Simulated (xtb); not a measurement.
The aim was a calculation of Cl4SW (SMILES [S]=[W]([Cl])([Cl])([Cl])[Cl]), singlet, geometry from GFN2-xTB (such geometries of metal compounds can be far from the true shape), atoms displaced at random by about 0.06 Å a coordinate with GFN2-xTB run with xtb.

Input for xtb:
```
$ xtb mol.xyz --gfn 2 --chrg 0 --uhf 0 --hess --json

# file mol.xyz
6

W     -0.00277238    -0.05089525     0.00025515
S      1.43743182    -0.63159956     1.50933947
Cl    -1.46524706     0.68967671    -1.48433014
Cl     0.28977016     2.21589005     0.44699747
Cl     1.13048439    -0.90763141    -1.51974334
Cl    -1.70361603    -1.17708926     0.90563678
```

What the program printed (banner, timings and long lists left out):

```
   ID    Z sym.   atoms
    1   74 W      1
    2   16 S      2
    3   17 Cl     3-6

           -------------------------------------------------
          |                Calculation Setup                |
           -------------------------------------------------

           -------------------------------------------------
          |                 G F N 2 - x T B                 |
           -------------------------------------------------

          ...................................................
          :                      SETUP                      :
          :.................................................:
          :  # basis functions                  60          :
          :  # atomic orbitals                  54          :
          :  # shells                           18          :
          :  # electrons                        40          :
          :  max. iterations                   250          :
          :  Hamiltonian                  GFN2-xTB          :
          :  restarted?                      false          :
          :  GBSA solvation                  false          :
          :  PC potential                    false          :
          :  electronic temp.          300.0000000     K    :
          :  accuracy                    1.0000000          :
          :  -> integral cutoff          0.2500000E+02      :
          :  -> integral neglect         0.1000000E-07      :
          :  -> SCF convergence          0.1000000E-05 Eh   :
          :  -> wf. convergence          0.1000000E-03 e    :
          :  Broyden damping             0.4000000          :
          :  net charge                          0          :
          :  unpaired electrons                  0          :
          ...................................................

 iter      E             dE          RMSdq      gap      omega  full diag
   1    -18.9699921 -0.189700E+02  0.239E+01    0.86       0.0  T
   2    -15.6900424  0.327995E+01  0.374E+01    8.13       1.0  T
   3    -21.3142261 -0.562418E+01  0.334E+01    4.24       1.0  T
   4    -23.2008108 -0.188658E+01  0.133E+01    3.04       1.0  T
   5    -23.7073432 -0.506532E+00  0.944E+00    2.63       1.0  T
   6    -23.8445287 -0.137185E+00  0.826E+00    2.46       1.0  T
   7    -23.9951465 -0.150618E+00  0.599E+00    2.18       1.0  T
   8    -24.1357918 -0.140645E+00  0.419E+00    1.74       1.0  T
   9    -24.1339403  0.185151E-02  0.290E+00    1.59       1.0  T
[...]
         :: total energy             -24.116738726985 Eh    ::
[...]
       7    243.06    -0.53081 ( 99.82%)    -0.58807 (  0.18%)    -0.53092
   ------------------------------------------------------------------------

   temp. (K)  partition function   enthalpy   heat capacity  entropy
                                   cal/mol     cal/K/mol   cal/K/mol   J/K/mol
 298.15  VIB   445.                 3631.148     18.299     23.404
         ROT  0.102E+07              888.752      2.981     30.469
         INT  0.453E+09             4519.900     21.280     53.873
         TR   0.655E+28             1481.254      4.968     43.498
         TOT                        6001.1540    26.2479    97.3709   407.4000

       T/K    H(0)-H(T)+PV         H(T)/Eh          T*S/Eh         G(T)/Eh
   ------------------------------------------------------------------------
    298.15    0.956345E-02    0.156881E-01    0.462641E-01   -0.305760E-01
   ------------------------------------------------------------------------

         :::::::::::::::::::::::::::::::::::::::::::::::::::::
         ::                  THERMODYNAMIC                  ::
         :::::::::::::::::::::::::::::::::::::::::::::::::::::
         :: total free energy         -24.147314694908 Eh   ::
         ::.................................................::
         :: total energy              -24.116738727589 Eh   ::
         :: zero point energy           0.006124657225 Eh   ::
         :: G(RRHO) w/o ZPVE           -0.036700624543 Eh   ::
         :: G(RRHO) contrib.           -0.030575967319 Eh   ::
         :::::::::::::::::::::::::::::::::::::::::::::::::::::
imag cut-off (cm-1) :    5.00
 found            1  significant imaginary frequency
 writing imag mode distorted coords to xtbhess.xyz
 for further optimization.

           -------------------------------------------------
          | TOTAL ENERGY              -24.116738727589 Eh   |
          | TOTAL ENTHALPY            -24.101050622688 Eh   |
          | TOTAL FREE ENERGY         -24.147314694908 Eh   |
          | GRADIENT NORM               0.071555248207 Eh/α |
          | HOMO-LUMO GAP               1.745539945199 eV   |
           -------------------------------------------------
########################################################################
[WARNING] Runtime exception occurred
-1- hessian_numhess: Hessian on incompletely optimized geometry!
########################################################################

normal termination of xtb
```

**Question.** Diagnose this run.

**Answer.** --hess was run on a geometry that wasn't optimised. The run ends without an error, but with the wrong result: -24.11674 Eh against -24.12587 Eh for the correct input (5.73 kcal/mol). Signs: gap 1.75 eV in place of 1.64 eV; gradient norm 0.072 Eh/bohr in place of 0.001 Eh/bohr. Mend: use --ohess.
```diff
-$ xtb mol.xyz --gfn 2 --chrg 0 --uhf 0 --hess --json
+$ xtb mol.xyz --gfn 2 --chrg 0 --uhf 0 --ohess --json
```
